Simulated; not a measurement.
CH$_{5}$GaN$_{2}$Si (`N=C=N[SiH2][GaH2]`). Charge 0, multiplicity 1.

```csv
atom,x (Å),y (Å),z (Å)
N1,0.914,2.424,-1.463
C2,0.782,1.223,-1.304
N3,0.803,0.029,-1.148
Si4,0.428,-1.228,-0.025
Ga5,-1.218,-0.601,1.635
H6,0.185,2.992,-1.862
H7,-0.059,-2.388,-0.820
H8,1.706,-1.648,0.615
H9,-1.592,-1.593,2.798
H10,-1.949,0.791,1.574
```

(1) List the harmonic frequencies (cm⁻¹, unscaled) at PBE0-D4/def2-TZVP. (Best estimate.)

(2) Is this a minimum?

(3) Give the ideal-gas thermochemistry at 298.15 K and 1 bar (rigid rotor, harmonic oscillator; point group C1, symmetry number 1).

## Answers

(1) The calculation gave: 26, 52, 89, 151, 276, 309, 344, 409, 552, 583, 595, 674, 736, 750, 823, 864, 930, 1435, 1947, 1955, 2198, 2203, 2298, 3663.

(2) Yes, all 24 modes are real.

(3) Zero-point energy 142.7 kJ/mol; H(298) − E = 167.5 kJ/mol; entropy 395.3 J/(mol·K), of which translation 170.7, rotation 119.7, vibration 104.9; G(298) − E = 49.7 kJ/mol. Modes under 100 cm⁻¹ are hindered rotations or soft bends, so the harmonic entropy is rough.

Wall times of runs on this molecule (10 atoms): PBE0-D4/def2-TZVP relaxation, 85 s; PBE0-D4/def2-TZVP vibrational analysis, 2.1 min. They ran on one NVIDIA H100 GPU, with 2 threads of AMD EPYC 7R13. The hosts and some GPUs were shared, so the times are rough. The program was a development build.
